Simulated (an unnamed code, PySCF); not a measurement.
Gas-phase reaction 2 R1 → P1, each structure at its B3LYP-D3(BJ)/def2-SVP stationary point, reached from a drawn start (curvature not checked).
R1: H3O3Sn (SMILES [OH][Sn]([OH])[OH]), charge 0, multiplicity 2.
P1, H6O6Sn2 (charge 0, multiplicity 1, Z-matrix in Å and degrees):
```
Sn
O 1 1.9905
H 2 0.9695 1 110.26
O 1 1.9906 2 106.74 3 118.18
H 4 0.9696 1 110.23 2 3.50
O 1 1.9907 2 106.65 3 4.31
H 6 0.9696 1 110.27 2 118.72
Sn 1 2.7908 2 112.16 3 -118.91
O 8 1.9906 1 112.12 2 -179.78
H 9 0.9695 8 110.25 1 119.04
O 8 1.9906 9 106.78 10 -117.97
H 11 0.9696 8 110.25 9 -3.84
O 8 1.9906 9 106.70 10 -4.09
H 13 0.9696 8 110.27 9 -118.64
```

P less R. No zero-point or thermal terms; singlets are restricted closed shells; open shells are unrestricted; no spin–orbit coupling. One arrangement of each flexible species, with no search for the lowest.

Cores are frozen in the correlated methods. In cc and def2 sets filled d and f shells under p-block atoms count as core.

Run with the unnamed code; PySCF for the D3/D4 terms. No computed number here is a measurement. Elements past Kr take the def2 small-core potentials, without spin–orbit coupling.

Total energies in hartree:

```
structure  PBE/def2-TZVPPD  B3LYP-D3(BJ)/def2-TZVPPD  CCSD(T)/def2-SVPD
---------  ---------------  ------------------------  -----------------
R1             -441.693092               -442.005970        -440.262047
P1             -883.453917               -884.086266        -880.606114
```

Work out the reaction energy at each level in kcal/mol (1 hartree = 627.50947 kcal/mol), and say how far PBE/def2-TZVPPD lies from CCSD(T)/def2-SVPD.


- PBE/def2-TZVPPD: (-883.453917) − 2 × (-441.693092) = -0.067733 hartree = -42.50 kcal/mol
- B3LYP-D3(BJ)/def2-TZVPPD: (-884.086266) − 2 × (-442.005970) = -0.074326 hartree = -46.64 kcal/mol
- CCSD(T)/def2-SVPD: (-880.606114) − 2 × (-440.262047) = -0.082020 hartree = -51.47 kcal/mol
PBE/def2-TZVPPD less CCSD(T)/def2-SVPD: 8.97 kcal/mol. CCSD(T)/def2-SVPD is the level counted from, and no exact or measured value. Its basis is small and no counterpoise correction was made, which can overbind the dimer, so this gap mixes basis and method and isn't the functional's miss alone.
